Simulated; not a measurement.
The numbers below are computed, except where a source is named.
The radium ion Ra2+, configuration [Rn].

Level of theory: scalar-relativistic Kohn-Sham, r2SCAN, spin-polarised, spherical densities, finite nucleus; meta-GGA in the generalised Kohn-Sham scheme; Fermi nuclear charge, rms radius 5.7211 fm (a radial shooting solver on a logarithmic mesh with Libxc functionals).

Energy parts (hartree):
part                       energy
total                 -24965.3845
kinetic                28833.2907
electron-nucleus      -62723.8590
Hartree                 9361.6325
exchange-correlation    -436.4488

Orbitals (lengths in bohr, moments of r in powers of bohr; r(max) is where P^2 peaks):
orbital  occ.  eigenvalue (hartree)       <r^4>    r(max)      <r>
1s          2             -3831.274   2.477e-07  0.008783  0.01457
2s          2             -705.7607  0.00003463   0.05164  0.06119
2p          6             -594.8946  0.00003028   0.04363  0.05640
3s          2             -175.9191    0.001225    0.1458   0.1577
3p          6             -144.6509    0.001420    0.1475   0.1610
3d         10             -115.5272    0.001095    0.1205   0.1463
4s          2             -43.80387     0.02545    0.3259   0.3438
4p          6             -33.53288     0.03471    0.3460   0.3683
4d         10             -22.48759     0.04476    0.3501   0.3841
4f         14             -10.57076     0.05775    0.3088   0.3878
5s          2              -9.50491      0.5107    0.6898   0.7337
5p          6              -6.44263      0.8482    0.7651   0.8262
5d         10              -3.04808       1.987    0.8799   0.9956
6s          2              -1.76502       14.46     1.525    1.681
6p          6              -1.06966       33.19     1.828    2.056

The highest occupied level is 6p at -29.107 eV. Summed over all electrons, <r^2> = 57.76 bohr^2, which gives a Langevin (diamagnetic) susceptibility term of -45.7 x 10^-6 cm^3/mol. The electron density at the nucleus is 4.846e+06 e/bohr^3 (large components only). The density falls to 0.001 e/bohr^3 at r = 3.90 bohr.

The calculation behind this took 0.26 s on one thread (processor not recorded).
